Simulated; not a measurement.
Ra II, configuration [Hg] 6p4 7s1 6d2 (not the ground configuration).

All-electron calculation, Dirac Kohn-Sham, LDA (Slater exchange, Perdew-Wang correlation), spin-unpolarised, spherical densities, point nucleus; open shells fill j = l - 1/2 first. Program: a radial shooting solver on a logarithmic mesh with Libxc functionals.

Energy parts (eV):
part                       energy
total                  -681266.18
kinetic                 817009.56
electron-nucleus      -1742830.41
Hartree                 256209.15
exchange-correlation    -11654.47

Orbitals (lengths in bohr, moments of r in powers of bohr; r(90%) holds 90 % of the orbital's charge):
orbital,occ.,eigenvalue (eV),r(90%),small-component weight
1s1/2,2,-103956.3,0.0268,1.15e-01
2s1/2,2,-19095.11,0.0953,2.69e-02
2p1/2,2,-18387.73,0.0829,2.70e-02
2p3/2,4,-15314.22,0.0957,2.32e-02
3s1/2,2,-4743.531,0.232,9.15e-03
3p1/2,2,-4422.512,0.224,9.10e-03
3p3/2,4,-3722.982,0.248,7.99e-03
3d3/2,4,-3205.833,0.223,7.88e-03
3d5/2,6,-3060.735,0.229,7.60e-03
4s1/2,2,-1171.014,0.493,3.26e-03
4p1/2,2,-1028.622,0.498,3.16e-03
4p3/2,4,-850.2656,0.548,2.73e-03
4d3/2,4,-620.9329,0.561,2.52e-03
4d5/2,6,-587.8127,0.577,2.41e-03
4f5/2,6,-287.2874,0.602,2.07e-03
4f7/2,8,-279.0512,0.610,2.03e-03
5s1/2,2,-252.5219,1.04,9.90e-04
5p1/2,2,-199.4526,1.10,8.99e-04
5p3/2,4,-160.0100,1.21,7.57e-04
5d3/2,4,-83.1066,1.43,5.71e-04
5d5/2,6,-77.4998,1.48,5.40e-04
6s1/2,2,-44.8464,2.35,2.28e-04
6p1/2,2,-30.3294,2.68,1.79e-04
6p3/2,2,-24.1242,3.02,1.42e-04
7s1/2,1,-9.1204,5.70,4.12e-05
6d3/2,2,-8.3548,4.72,6.21e-05
6d5/2,0,-7.9015,4.89,5.75e-05
7p1/2,0,-6.0911,6.87,2.89e-05
7p3/2,0,-5.2264,7.56,2.45e-05
7d3/2,0,-2.1096,12.4,1.19e-05
7d5/2,0,-2.0343,12.7,1.14e-05

The highest occupied level is 6d3/2 at -8.355 eV. The density falls to 0.001 e/bohr^3 at r = 5.11 bohr.

Cost: the calculation behind this took 0.3 s of wall time on one thread (processor not recorded).
